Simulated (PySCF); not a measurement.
Worked example: oscillator strength and radiative lifetime

Ga2(mu-NH2)2(Me)4 (C4H16Ga2N2), SMILES [CH3][Ga]([CH3])[NH2].[CH3][Ga]([CH3])[NH2] (of the two monomers; the molecule is their bridged dimer), neutral, multiplicity 1.

Coordinates come from a PBE0-D3(BJ)/def2-SVP optimisation. The isomer is the one that the SMILES or the coordinates give; other isomers of the formula were not compared. Other conformers were not sampled.

TDA-LC-ωPBE/def2-SVP run with PySCF 2.14.0 puts the first singlet state with f over 0.02 at 8.11 eV (vertical), with the transition dipole (1.258, 0.000, 0.000) in atomic units.

Q: Find the oscillator strength, the wavelength and the radiative lifetime that this transition would have in vacuum if emission retraced absorption.

A: 
|μ|² = 1.5826 au, so |μ| = 3.20 D. ΔE = 8.11/27.211 = 0.2980 hartree. f = (2/3) ΔE |μ|² = 0.314 (the program prints 0.315).
λ = 1239.84/8.11 = 153 nm; ν = 65412 cm⁻¹.
Einstein's coefficient A = 0.6670 ν² f s⁻¹ (ν in cm⁻¹) = 9.0e8 s⁻¹, so τ = 1/A = 1.1 ns. This state is S2; the lower singlet has f = 0.000. The figure is the radiative limit of this one transition; relaxation, internal conversion, crossing to triplets and a medium change what is measured.
